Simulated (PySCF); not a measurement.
# Partial charges of [Te3]2-

Compound: [Te3]2- (charge -2).
Structure used (PBE0-D3(BJ)/def2-SVP), in Å, numbered top down from 1:
```
atom  x, y, z in Å
Te1   -1.9433   -1.2900   -0.7739
Te2    0.3062   -0.5867    0.7327
Te3    1.6208    1.7795    0.0213
```

Density: PBE0/pcSseg-1 (def2-TZVP on Te) (PySCF); schemes: Mulliken and ESP-fitted. Whether so highly charged an anion holds all its electrons in the gas phase wasn't checked; a finite basis holds them in any case. The ion is multiply charged and computed without counter-ions or solvent. Atoms past krypton carry effective core potentials; spin–orbit coupling is left out. The pcSseg-1 basis has no diffuse functions, a weakness for an anion. The HOMO energy is positive at this level (+3.38 eV), so the outermost electrons may be held by the finite basis alone.

Task: Which atoms carry the highest charge in the Mulliken and ESP-fitted schemes?

Result: All schemes agree: Mulliken Te2 (-0.259); ESP-fitted Te2 (-0.317).

Task: At which atom do the 2 schemes differ most?

Result: At Te2: from -0.317 (ESP-fitted) to -0.259 e (Mulliken), 0.058 e apart.

Task: For which atoms does the sign change between the 2 schemes (beyond +0.03 e in one, beyond −0.03 e in another)?

Result: For none.

Task: Tabulate the Mulliken and ESP-fitted charges.

Result: In e:

| atom | environment | Mulliken | ESP-fitted |
| --- | --- | --- | --- |
| Te1 | tellurium bonded to Te | -0.870 | -0.841 |
| Te2 | tellurium bonded to 2 Te | -0.259 | -0.317 |
| Te3 | tellurium bonded to Te | -0.871 | -0.842 |

Mean size of the charges over all atoms: ESP-fitted 0.667 e, Mulliken 0.667 e. Each set sums to the total charge, -2, to within 0.001 e. The Mulliken scheme gives each basis function's population to the atom it is centred on and halves the overlap population of two atoms between them.

Task: Sum the charges by element.

Result: 
| element | atoms | Mulliken | ESP-fitted |
| --- | --- | --- | --- |
| Te | 3 | -2.000 | -2.000 |

The PBE0/pcSseg-1 Te:def2-TZVP NMR shielding run behind this (3 atoms in its input) needed 15 s of wall time on one thread of Arm Neoverse V2, with a peak memory of 0.7 GiB. The host was shared with other jobs.
